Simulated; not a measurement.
Results of a calculation; reference values are marked as such.
Neutral nobelium inside a hard spherical wall (all orbitals vanish at R), configuration held at [Rn] 5f14 7s2 and not refilled when levels cross. Code: a radial shooting solver on a logarithmic mesh with Libxc functionals. Model: scalar-relativistic Kohn-Sham, r2SCAN, spin-polarised, spherical densities, finite nucleus; meta-GGA in the generalised Kohn-Sham scheme; Fermi nuclear charge, rms radius 5.9 fm (estimated from 0.836 A^(1/3) + 0.57 fm). Eigenvalues in eV for spin up, with the zero of energy where the potential of the charges vanishes at infinity; a dash marks a level that is unbound or too diffuse for the functional's potential to be trusted. A positive occupied level is held by the wall or, in an anion where self-interaction has pushed it up, behind a barrier. The pressure on the wall is -dE/dV.

R (bohr)  E (hartree)  kinetic (hartree)    e(6s)    e(6p)   e(5f)   e(7s)  e(7p, empty)  e(6d, empty)  pressure (GPa)
free      -36546.0950          45166.662  -65.158  -26.581  -6.046  -4.212        -0.511             -               0
15        -36546.0950          45166.662  -65.157  -26.581  -6.045  -4.212        -0.500         0.027        < 0.0001
10        -36546.0937          45166.678  -65.059  -26.483  -5.948  -4.136        -0.215         0.169          0.0337
8         -36546.0842          45166.754  -64.677  -26.108  -5.572  -3.801         0.657         0.630           0.397
6         -36546.0155          45167.144  -63.327  -24.805  -4.245  -2.193         4.110         2.291            5.17
5         -36545.8724          45167.819  -61.764  -23.346  -2.690   0.437         9.163         4.402            22.2
4         -36545.3888          45170.001  -58.450  -20.319   0.728   7.768        21.835         9.239             132
3.5       -36544.7059          45173.085  -55.044  -17.106   4.407  16.575        35.670        14.441             387
3         -36543.0625          45180.360  -48.795  -10.726  11.444  34.689        61.823        24.483            1330
2.5       -36538.5318          45199.311  -36.164    3.775  25.955  75.755        116.14        46.346            5590

Timing: 10 timed runs behind this needed 0.31 to 0.39 s of wall time each (median 0.34 s), on one thread (processor not recorded).
